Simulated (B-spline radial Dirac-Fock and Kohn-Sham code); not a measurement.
# Form factor and incoherent scattering function of Am⁶³⁺

System: Am⁶³⁺ in the configuration [Ar] 3d10 4s2 4p2.

These are calculated numbers from a radial atomic solver; the model is Dirac-Fock orbitals of the configuration average with a finite nucleus. f₀ is the Fourier transform of the spherical electron density, S the Waller-Hartree incoherent function, and s = sin θ/λ.

```csv
s (Å⁻¹),f₀,S
0,32.000,0.000
0.05,31.986,0.015
0.1,31.944,0.060
0.15,31.875,0.133
0.2,31.779,0.236
0.25,31.656,0.366
0.3,31.506,0.523
0.35,31.331,0.704
0.4,31.132,0.909
0.45,30.909,1.135
0.5,30.664,1.382
0.6,30.109,1.925
0.7,29.479,2.524
0.8,28.783,3.163
0.9,28.034,3.826
1,27.241,4.502
1.1,26.416,5.180
1.2,25.570,5.852
1.4,23.851,7.156
1.6,22.149,8.393
1.8,20.511,9.558
2,18.966,10.656
2.5,15.578,13.145
3,12.831,15.309
3.5,10.619,17.195
4,8.871,18.861
5,6.566,21.659
6,5.377,23.809
```

f₀ starts at the number of electrons, 32, and has fallen to half at s ≈ 2.44 Å⁻¹. The sum of ⟨r²⟩ over the electrons is 0.7557 bohr².
